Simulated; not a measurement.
The tungsten ion W2+, 72 electrons, occupied as [Kr] 4d10 4f14 5s2 5p5 5d4 6p1 (not the ground configuration).

All-electron calculation, Dirac Kohn-Sham, PBE, spin-unpolarised, spherical densities, finite nucleus; open shells fill j = l - 1/2 first; Fermi nuclear charge, rms radius 5.3658 fm. Program: a radial shooting solver on a logarithmic mesh with Libxc functionals.

Energy parts (eV):
| part | energy |
|---|---|
| total | -439759.49 |
| kinetic | 495232.04 |
| electron-nucleus | -1096685.95 |
| Hartree | 170518.87 |
| exchange-correlation | -8824.46 |

Orbitals (lengths in bohr, moments of r in powers of bohr; <r^-3> diverges for s and p1/2; r(max) is where P^2 peaks):
orbital  occ.  eigenvalue (eV)  <r^-3>   r(max)  small-component weight
1s1/2       2        -69395.15       -  0.01146                7.79e-02
2s1/2       2        -11988.69       -  0.06587                1.76e-02
2p1/2       2        -11467.98       -  0.04896                1.77e-02
2p3/2       4        -10115.26   16330  0.05580                1.60e-02
3s1/2       2        -2778.303       -   0.1855                5.81e-03
3p1/2       2        -2545.808       -   0.1737                5.75e-03
3p3/2       4        -2253.301    3693   0.1877                5.26e-03
3d3/2       4        -1860.938   638.5   0.1471                5.14e-03
3d5/2       6        -1797.323   543.0   0.1509                5.01e-03
4s1/2       2        -591.1127       -   0.4211                1.91e-03
4p1/2       2        -494.5826       -   0.4209                1.82e-03
4p3/2       4        -426.8125   856.2   0.4504                1.63e-03
4d3/2       4        -268.0617   129.7   0.4471                1.44e-03
4d5/2       6        -255.5720   108.0   0.4565                1.39e-03
4f5/2       6         -56.9321   19.70   0.4262                9.85e-04
4f7/2       8         -54.6858   18.76   0.4312                9.63e-04
5s1/2       2        -100.8080       -   0.9615                4.32e-04
5p1/2       2         -71.9456       -    1.030                3.58e-04
5p3/2       3         -61.8371   125.8    1.111                3.09e-04
5d3/2       4         -24.3278   10.24    1.406                1.61e-04
5d5/2       0         -23.3687   8.347    1.445                1.52e-04
6s1/2       0         -21.4447       -    2.409                7.45e-05
6p1/2       1         -15.4681       -    2.825                5.35e-05
6p3/2       0         -14.2339   15.67    3.044                4.75e-05

The highest occupied level is 6p1/2 at -15.468 eV. The configuration is held as typed, so some empty levels lie below it. The electron density at the nucleus is 1.424e+06 e/bohr^3. Summed over all electrons, <r^2> = 48.83 bohr^2, which gives a Langevin (diamagnetic) susceptibility term of -38.7 x 10^-6 cm^3/mol.

Run time: the run behind this took 0.24 s (wall time) on one thread (processor not recorded).
